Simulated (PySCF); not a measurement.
# Po: electron affinity

Po⁻ [Xe] 4f14 5d10 6s2 6p5 (2P) → Po [Xe] 4f14 5d10 6s2 6p4 (3P), as a difference of total energies. Calculation: PySCF 2.14, in def2-TZVPPD with the def2 core potential (60 electrons) (7s6p4d2f, 59 functions); a scalar-relativistic core potential. Correlated levels: valence and next inner shell: nothing frozen outside the core potential. The calculations carry no spin-orbit coupling.

```json
{"method": "UHF", "electron affinity (eV)": "0.914"}
{"method": "MP2 (valence and next inner shell)", "electron affinity (eV)": "1.741"}
{"method": "SCS-MP2 (valence and next inner shell)", "electron affinity (eV)": "1.700"}
{"method": "CCSD (valence and next inner shell)", "electron affinity (eV)": "1.683"}
{"method": "CCSD(T) (valence and next inner shell)", "electron affinity (eV)": "1.755"}
```

Problem. How much does correlation contribute at CCSD(T) (valence and next inner shell)?

Solution. 1.755 − (0.914) = 0.841 eV, measured against UHF.

Spin-orbit coupling is strong in these open shells (close to jj coupling). The scalar numbers leave it out and a first-order estimate fails, so it can dominate the gap to the real levels.
